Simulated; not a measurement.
Problem. These are the eigenvalues of the occupied orbitals of an atom or ion with whole-number occupations (hartree). Method: scalar-relativistic Kohn-Sham, r2SCAN, spin-polarised, spherical densities, finite nucleus; meta-GGA in the generalised Kohn-Sham scheme; Fermi nuclear charge, rms radius of each element as measured or else 0.836 A^(1/3) + 0.57 fm; computed with a radial shooting solver on a logarithmic mesh with Libxc functionals.

orbital  eigenvalue
1s down   -4044.089
1s up     -4044.089
2s up     -751.5033
2s down   -751.5025
2p up     -629.2363
2p down   -629.2358
3s up     -189.1067
3s down   -189.1032
3p up     -154.8367
3p down   -154.8329
3d up     -123.9371
3d down   -123.9339
4s up     -48.08313
4s down   -48.08087
4p up     -36.83501
4p down   -36.83340
4d up     -25.08221
4d down   -25.08026
4f up     -12.52009
4f down   -12.51651
5s up     -10.86770
5s down   -10.85498
5p up      -7.45267
5p down    -7.43507
5d up      -3.72768
5d down    -3.70425
6s up      -2.10101
6s down    -2.07145
6p up      -1.28580
6p down    -1.24882
6d up      -0.51135
5f up      -0.50020

Which element is it, and in what charge state? The configuration may be excited. Open shells, if any, are filled with parallel spins first.

Solution. Z = 90, thorium, charge +2: Th2+ in [Rn] 5f1 6d1. The list shows which subshells hold electrons but not how many an open one holds; the 1s level, -4044.1 hartree, gives Z - s = 89.9 by -(Z - s)^2/2, which with screening and relativity narrows Z to a few neighbours, and the depths of the outer levels then fix element, charge and occupations together.

Timing: the calculation behind this needed 0.41 s of wall time on one thread (processor not recorded).
